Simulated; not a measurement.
The radon ion Rn4+, 82 electrons, occupied as [Hg] 6p2. Method: scalar-relativistic Kohn-Sham, PBE, spin-polarised, spherical densities, finite nucleus; open shells are filled with parallel spins first (spin-orbit coupling, left out, can overturn this in heavy ions); Fermi nuclear charge, rms radius 5.6915 fm; computed with a radial shooting solver on a logarithmic mesh with Libxc functionals.

Unscreened Slater integrals over Kohn-Sham orbitals (hartree). They are taken over the spin-up orbitals.

\begin{tabular}{lr}
integral & value \\ \hline
F0(6p,6p) & 0.43141 \\
F2(6p,6p) & 0.23898 \\
F0(6p,6s) & 0.46545 \\
G1(6p,6s) & 0.29714 \\
F0(6p,5d) & 0.52091 \\
F2(6p,5d) & 0.17951 \\
G1(6p,5d) & 0.061816 \\
G3(6p,5d) & 0.056636 \\
F0(6p,5p) & 0.53526 \\
F2(6p,5p) & 0.14805 \\
G0(6p,5p) & 0.026310 \\
G2(6p,5p) & 0.036200 \\
F0(6s,6s) & 0.51431 \\
F0(6s,5d) & 0.60227 \\
G2(6s,5d) & 0.11704 \\
F0(6s,5p) & 0.62387 \\
G1(6s,5p) & 0.053473 \\
F0(5d,5d) & 0.84304 \\
F2(5d,5d) & 0.44602 \\
F4(5d,5d) & 0.30129 \\
F0(5d,5p) & 0.92157 \\
F2(5d,5p) & 0.47611 \\
G1(5d,5p) & 0.58779 \\
G3(5d,5p) & 0.36870 \\
F0(5p,5p) & 1.0327 \\
F2(5p,5p) & 0.55810 \\
\end{tabular}

Derived for the open shells (J is the average intra-shell exchange parameter used in DFT+U). 6p: J = F2/5 = 0.04780 hartree.

The calculation behind this needed 0.39 s of wall time on one thread (processor not recorded).
